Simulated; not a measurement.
`COB(N)OC` and `COB(C)OC` differ in one atom or group.

PBE0-D4/def2-TZVP geometries, multiplicity 1. Each molecule was computed in one conformer, which needn't be the lowest.

| property | `COB(N)OC` |
| --- | --- |
| HOMO energy (PBE0/def2-TZVPP) / eV | -7.32 |
| LUMO energy (B3LYP/def2-TZVPP) / eV | 0.58 |
| HOMO–LUMO gap (PBE0/def2-TZVPP) / eV | 8.25 |
| LUMO energy (PBE0/def2-TZVPP) / eV | 0.93 |
| HOMO energy (ωB97M-V/def2-TZVPP) / eV | -9.71 |
| size of the dipole moment (PBE/def2-TZVPP) / D | 1.61 |

Q: Give the same properties after the change, and the shifts. (Estimate.)

A: the program gave:
```tsv
property	`COB(C)OC`	shift
HOMO energy (PBE0/def2-TZVPP) / eV	-8.11	-0.79
LUMO energy (B3LYP/def2-TZVPP) / eV	0.61	0.03
HOMO–LUMO gap (PBE0/def2-TZVPP) / eV	9.05	0.80
LUMO energy (PBE0/def2-TZVPP) / eV	0.93	0.00
HOMO energy (ωB97M-V/def2-TZVPP) / eV	-10.52	-0.81
size of the dipole moment (PBE/def2-TZVPP) / D	1.34	-0.27
```

Dipoles are sizes alone; their direction can turn.

B3LYP here is the variant with VWN-RPA as its local correlation; programs differ in this.

Positive LUMOs are unbound, so they and the gaps depend on the basis.

Wall-clock times of runs on species here (14 to 15 atoms): PBE0-D4/def2-TZVPP single point (2 runs), 2 to 3.9 s each on 2 to 8 threads, plus one NVIDIA H100 GPU for one of the runs; PBE0-D4/def2-TZVP vibrational analysis, 2.2 min on 8 threads. They ran on AMD EPYC 7R13 or Arm Neoverse V1. The hosts and some GPUs were shared, and the program was a development build.
